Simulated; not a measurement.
The multiplicity was assumed; other spin states weren't computed.

Cartesian coordinates (Å):
```xyz
23

Fe    -0.0008     0.0000     0.0583
C      1.2207    -0.0042     1.7071
H      2.3113    -0.0072     1.6829
C      0.3835     1.1548     1.7106
H      0.7233     2.1913     1.6893
C     -0.9773     0.7167     1.7151
H     -1.8581     1.3603     1.6973
C     -0.9813    -0.7129     1.7144
H     -1.8657    -1.3515     1.6960
C      0.3771    -1.1585     1.7095
H      0.7111    -2.1968     1.6871
C      1.4147     0.0002    -1.4632
H      2.5049    -0.0001    -1.3865
C      0.7056     1.2287    -1.4622
H      1.2508     2.1727    -1.3831
C     -0.7125     1.2287    -1.4617
H     -1.2573     2.1726    -1.3789
C     -1.4215     0.0011    -1.4622
H     -2.5113     0.0014    -1.3780
C     -0.7132    -1.2270    -1.4628
H     -1.2586    -2.1706    -1.3807
C      0.7049    -1.2278    -1.4633
H      1.2495    -2.1722    -1.3849
```
Charge +1, spin multiplicity 1.

Task: Estimate the LUMO, HOMO–LUMO gap and charge on the central atom (Mulliken) that PBE0-D3(BJ)/def2-TZVP // r2SCAN-D4/def2-SVP run with an electronic-structure code returns for this input.

Result: 
| Quantity | Value |
|---|---|
| LUMO | -5.26 eV |
| HOMO–LUMO gap | 6.21 eV |
| charge on the central atom (Mulliken) | 0.07 e |
